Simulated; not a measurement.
C₄H₆Be⁺, that is Be(vinyl)2 with one electron fewer. Charge 1, multiplicity 2. Geometry PBE0-D4/def2-SVP, that of the neutral singlet; atoms count from 1.

```xyz
11

Be    0.350   -0.095    0.315
C     1.140    1.294   -0.179
C     0.502    2.463   -0.370
H     2.224    1.318   -0.373
H    -0.578    2.574   -0.212
H     1.016    3.378   -0.694
C    -0.473   -1.474    0.780
C    -1.031   -2.320   -0.106
H    -0.599   -1.758    1.837
H    -0.978   -2.152   -1.190
H    -1.573   -3.227    0.193
```

**Question.** Estimate the Mulliken populations from the PBE0/def2-TZVP orbitals of the program.

**Answer.** 
| atom | charge (e) | spin (α − β) |
| --- | --- | --- |
| Be1 | 0.35 | -0.01 |
| C2 | -0.06 | 0.25 |
| C3 | -0.18 | 0.28 |
| H4 | 0.18 | -0.01 |
| H5 | 0.19 | -0.01 |
| H6 | 0.20 | -0.01 |
| C7 | -0.06 | 0.25 |
| C8 | -0.18 | 0.28 |
| H9 | 0.18 | -0.01 |
| H10 | 0.19 | -0.01 |
| H11 | 0.20 | -0.01 |
Mulliken values and Mayer orders depend strongly on the basis.

**Question.** Where does the spin sit?

**Answer.** Summed by element: Be -0.01, C 1.07, H -0.06, of 1 unpaired in all. Largest on single atoms: C8 0.28, C3 0.28, C7 0.25.

**Question.** And the Mayer bond orders between bonded heavy atoms (over 0.3)?

**Answer.** Be1–C2 0.97 (1.67 Å); Be1–C7 0.97 (1.67 Å); C2–C3 1.61 (1.35 Å); C7–C8 1.61 (1.35 Å). Values over 0.3 also appear between atoms too far apart for a bond (C2–C7 0.31 at 3.34 Å); they arise where an orbital or an unpaired electron spreads over both atoms.
